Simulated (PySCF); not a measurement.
**Es⁷¹⁺: ionisation energy**

Es⁷¹⁺ [Ar] 3d10 → Es⁷²⁺ [Ar] 3d9 [3d3/2^4 3d5/2^5, M_J = 5/2], as a difference of total energies. Calculation: PySCF 2.14, in an even-tempered Gaussian basis (15 s from 26 bohr⁻², ratio 2.8; 13 p from 34 bohr⁻², ratio 2.8; 8 d from 34 bohr⁻², ratio 2.8; 3 f from 120 bohr⁻², ratio 3); the two-component X2C-1e Hamiltonian. Correlated levels: [Ne] frozen; the 70 highest virtual spinors dropped. "Screened" scales the spin-orbit matrix elements by Boettger's factors to mimic the two-electron term; Breit and QED terms are absent.

| method | ionisation energy (eV) |
| --- | --- |
| GHF (spin-free) | 9073.4 |
| GMP2 (spin-free) | 9074.8 |
| GHF (screened spin-orbit) | 8963.6 |
| GMP2 (screened spin-orbit) | 8965.1 |

Breit and QED terms and the two-electron picture change are absent.

The spin-free rows lack the spin-orbit shift.

For comparison: 8960 ± 60 eV (theoretical estimate listed by NIST; NIST Atomic Spectra Database, ionization energies).
